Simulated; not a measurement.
Consider the formal exchange of groups at the Al–C bond: `B[CH2][AlH2]` + `O[SiH](F)CCl` → `O[Si](F)([AlH2])CCl` + `BC`.

Isolated molecules relaxed with PBE0-D4/def2-TZVP; ΔE leaves out vibrations. CCSD(T)/CBS is the MP2 limit (def2-TZVPP, def2-QZVPP) plus CCSD(T) − MP2 in def2-TZVPP, frozen cores. This one scheme is used for every species. Functionals use def2-TZVPP. HSE06 is defined as in plane-wave codes. One conformer a species, not always the lowest. Close contacts that the SMILES don't draw, and that count in the energies: Cl···Al 2.57 Å in `O[Si](F)([AlH2])CCl`.

**Question.** Is it downhill or uphill in electronic energy at CCSD(T)/CBS, and by how much? (Estimate.)

**Answer.** The program gave: Uphill: ΔE = +31.6 kJ/mol.

**Question.** What do these levels give: LDA (SPW92), revPBE-D4, HSE06, CCSD/def2-SVP, MP2/def2-TZVPP, CCSD/def2-TZVPP? (An estimate is asked.)

**Answer.** Computed: LDA (SPW92) 18.8, revPBE-D4 19.4, HSE06 23.0, CCSD/def2-SVP 32.3, MP2/def2-TZVPP 40.3, CCSD/def2-TZVPP 34.5 kJ/mol.

Largest T1 diagnostic among the species: 0.012.

The D4 term adds −3.8 kJ/mol with B3LYP and −2.2 kJ/mol with PBE0; it sums over pairs of atoms, weighted by their polarisabilities, and B3LYP, whose exchange is more repulsive, gets the larger term. From BLYP to BHLYP (50 % exact exchange), in def2-TZVPP and without D4, ΔE moves by +3.8 kJ/mol. Leaving LDA and LC-ωPBE aside and taking each functional with its dispersion term where it has one, the values, not all of them listed here, spread over 17.8 kJ/mol, from PBE-D4 to B2PLYP.

B3LYP here is the variant with VWN-RPA as its local correlation; programs differ in this.

Wall times of runs on species here (7 to 11 atoms): revPBE-D4/def2-TZVPP single point (4 runs), 1.2 to 2.6 s each; CCSD(T)/def2-SVP single point (4 runs), 0.81 to 6.5 s each; MP2/def2-QZVPP single point (3 runs), 12 to 38 s each; PBE0-D4/def2-TZVP vibrational analysis (4 runs), 38 s to 4.8 min each. They ran on 2 to 4 threads of Arm Neoverse V1 or Arm Neoverse V2 (where recorded). Some hosts were shared, and the program was a development build.
